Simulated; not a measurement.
The numbers below are computed, except where a source is named.
Valence configurations of the mendelevium ion Md3+ (all share [Rn]). Code: a radial shooting solver on a logarithmic mesh with Libxc functionals. Model: non-relativistic Kohn-Sham, r2SCAN, spin-polarised, spherical densities, point nucleus; open shells are filled with parallel spins first (spin-orbit coupling, left out, can overturn this in heavy ions); meta-GGA in the generalised Kohn-Sham scheme; relativity is left out, which matters for an element this heavy. Energies are relative to 5f12; eigenvalues in eV for spin up.

valence,E (eV),moment (Bohr magnetons),e(5f),e(6d),e(7p),e(7s)
5f12,0.000,2,-45.727,-,-,-
5f11.5 7s0.5,12.566,3,-50.603,-,-,-22.108
5f11.5 7p0.5,14.713,3,-51.041,-,-17.931,-
5f11 6d1,20.815,4,-52.025,-26.913,-,-
5f11 7s1,26.311,4,-55.478,-,-,-23.737
5f11 7p1,30.912,4,-56.340,-,-19.447,-
5f10 6d1 7s1,51.321,6,-61.899,-31.317,-,-24.550
5f10 7p2,68.440,6,-66.977,-,-21.859,-

NIST lists [Rn] 5f12 as the ground configuration; this level of theory agrees among the configurations tried. The energies are those of spherical high-spin densities, not of single terms. Relativity is left out, which favours d and f over s occupation in heavy atoms.

Timing: 8 timed runs behind this took 0.26 to 0.29 s of wall time each (median 0.28 s), on one thread (processor not recorded).
